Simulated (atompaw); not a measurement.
**Mg: PAW (atompaw) pseudisation with LDA (PW92), scalar-relativistic reference atom.**

atompaw 4.2.0.5 input, output lines left out:

```
Mg 12
LDA-PW scalarrelativistic loggrid 1500 logderivrange -8 5 326
3 3 0 0 0 0
3 0 1
3 1 0
0 0 0
c
v
v
v
v
1
1.30 1.25 1.25 0.85
n
n
custom polynom vanderbiltortho gaussian
2 0 vpsmatchnc
0.85
1.20
0.80
1.30
```

All-electron outer shells of the reference configuration (LDA (PW92), scalar-relativistic, ld1.x):

```tsv
shell	level (eV)	outermost node (bohr)	outermost maximum (bohr)
2s	-88.41	0.18	0.55
2p	-55.82	–	0.48
3s	-11.52	0.90	2.35
3p	-7.16	0.94	2.90
```

Calculated quality:

```json
{"Cutoffs needed": "160 Ry and 230 Ry (the cutoffs (Ry, on a coarse ladder) from which the occupation-weighted sum of valence levels, in a spherical-Bessel basis at the reference potential, stays within 10 and 1 mRy of its value at 400 Ry)", "Ghost test": "no extra level below or beside the all-electron valence levels (s, p, d, f tested) (spherical-Bessel basis up to 400 Ry, 20 bohr box)", "Lowest eigenvalue of the overlap operator": "0.45 (p channel)", "Overlap eigenvalues printed by atompaw (projector basis)": "0.66, 0.848, 692, 1.5e+05", "Share of each valence orbital outside the PAW sphere": "2s 5 %, 3s 95 %, 2p 7 %, 3p 97 %"}
```

Generation and tests took about 1.1 s on one core of a shared server CPU.
